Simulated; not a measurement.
All-electron atom: Si in [Ne] 3s2 3p2. Method: non-relativistic Kohn-Sham, PBEsol, spin-polarised, spherical densities, point nucleus; open shells are filled with parallel spins first; computed with a radial shooting solver on a logarithmic mesh with Libxc functionals.

Local quantities along the radius. ELF = 1/(1 + alpha^2) is the electron localisation function; alpha = (tau - tau_W)/tau_unif compares the Pauli kinetic energy density with that of the uniform gas (summed over spins); r v_xc is r times the local exchange-correlation potential of spin up (hartree bohr).

| r (bohr) | ELF | alpha | r v_xc |
|---|---|---|---|
| 0.00672 | 1.000 | 0.009458 | -0.09391 |
| 0.008611 | 1.000 | 0.01016 | -0.1137 |
| 0.01112 | 1.000 | 0.01117 | -0.1390 |
| 0.01437 | 1.000 | 0.01264 | -0.1698 |
| 0.01841 | 1.000 | 0.01475 | -0.2056 |
| 0.02379 | 1.000 | 0.01813 | -0.2487 |
| 0.03048 | 0.999 | 0.02346 | -0.2960 |
| 0.03937 | 0.999 | 0.03308 | -0.3491 |
| 0.05045 | 0.997 | 0.05080 | -0.4013 |
| 0.06518 | 0.992 | 0.08949 | -0.4509 |
| 0.08352 | 0.969 | 0.1783 | -0.4880 |
| 0.1079 | 0.851 | 0.4193 | -0.5079 |
| 0.1394 | 0.485 | 1.031 | -0.5086 |
| 0.1786 | 0.225 | 1.859 | -0.5040 |
| 0.2307 | 0.269 | 1.649 | -0.5635 |
| 0.2956 | 0.564 | 0.8784 | -0.6867 |
| 0.3819 | 0.800 | 0.4997 | -0.7971 |
| 0.4894 | 0.865 | 0.3951 | -0.8536 |
| 0.6321 | 0.836 | 0.4429 | -0.8329 |
| 0.81 | 0.590 | 0.8328 | -0.7311 |
| 1.046 | 0.124 | 2.659 | -0.5949 |
| 1.352 | 0.139 | 2.486 | -0.6334 |
| 1.732 | 0.697 | 0.6591 | -0.7791 |
| 2.237 | 0.877 | 0.3743 | -0.8576 |
| 2.867 | 0.832 | 0.4501 | -0.8431 |
| 3.704 | 0.652 | 0.7312 | -0.7077 |
| 4.746 | 0.327 | 1.435 | -0.5005 |
| 6.131 | 0.076 | 3.493 | -0.3852 |
| 7.856 | 0.009 | 10.61 | -0.2896 |
| 10.15 | 0.000 | 50.46 | -0.1462 |

On this mesh the ELF has minima near r = 0.20, 1.2 bohr, which separate the shells, and maxima near 0.49 (0.86), 2.2 (0.88).

Run time: the calculation behind this needed 0.18 s (wall time) on one thread (processor not recorded).
